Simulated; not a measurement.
Results of a calculation; reference values are marked as such.
Species: the fermium ion Fm+. Configuration: [Rn] 5f12 7s1 (the NIST ground configuration).

Level of theory: scalar-relativistic Kohn-Sham, PBE, spin-polarised, spherical densities, finite nucleus; open shells are filled with parallel spins first (spin-orbit coupling, left out, can overturn this in heavy ions); Fermi nuclear charge, rms radius 5.89 fm (estimated from 0.836 A^(1/3) + 0.57 fm); hard spherical wall at 10 bohr (a radial shooting solver on a logarithmic mesh with Libxc functionals).

Energy parts (eV):
| part | energy |
|---|---|
| total | -944031.51 |
| kinetic | 1153396.32 |
| electron-nucleus | -2429143.25 |
| Hartree | 346689.25 |
| exchange-correlation | -14973.83 |

Orbitals (lengths in bohr, moments of r in powers of bohr; r(90%) holds 90 % of the orbital's charge):
orbital  occ.  eigenvalue (eV)  r(90%)
1s up       1        -142566.0  0.0225
1s down     1        -142566.0  0.0225
2s up       1        -27554.70  0.0790
2s down     1        -27554.69  0.0790
2p up       3        -22152.70  0.0789
2p down     3        -22152.68  0.0789
3s up       1        -7141.995   0.191
3s down     1        -7141.714   0.191
3p up       3        -5670.434   0.204
3p down     3        -5670.134   0.204
3d up       5        -4553.360   0.193
3d down     5        -4553.122   0.193
4s up       1        -1908.405   0.399
4s down     1        -1908.224   0.399
4p up       3        -1429.329   0.439
4p down     3        -1429.179   0.439
4d up       5        -1003.717   0.464
4d down     5        -1003.547   0.464
4f up       7        -573.3223   0.467
4f down     7        -573.0526   0.467
5s up       1        -442.8844   0.799
5s down     1        -442.0557   0.798
5p up       3        -289.4107   0.913
5p down     3        -288.3570   0.913
5d up       5        -143.8730    1.08
5d down     5        -142.6540    1.08
6s up       1         -67.1145    1.78
6s down     1         -66.0291    1.79
6p up       3         -32.1337    2.34
6p down     3         -31.2610    2.34
5f up       7         -12.3388    1.80
5f down     5         -11.1391    1.82
7s up       1          -9.9032    5.03
7s down     0          -8.9657    4.98
6d up       0          -6.5573    4.76
6d down     0          -5.6886    4.66
7p up       0          -5.3123    6.66
7p down     0          -4.2763    6.62
6f up       0           0.3163    7.94
6f down     0           1.4040    8.00

The highest occupied level is 7s up at -9.903 eV. The electron density at the nucleus is 1.368e+07 e/bohr^3 (large components only). Summed over all electrons, <r^2> = 66.74 bohr^2, which gives a Langevin (diamagnetic) susceptibility term of -52.9 x 10^-6 cm^3/mol. The density falls to 0.001 e/bohr^3 at r = 4.34 bohr. The spin density at the nucleus is 321.4 e/bohr^3 (1s 1.0, 2s -1.1, 3s -10.2, 4s 9.7, 5s -32.7, 6s 24.3, 7s 330.3). The pressure on the wall is 0.00479 GPa. Spin moment in Bohr magnetons: 3.

Run time: the run behind this needed 0.39 s on one thread (processor not recorded).
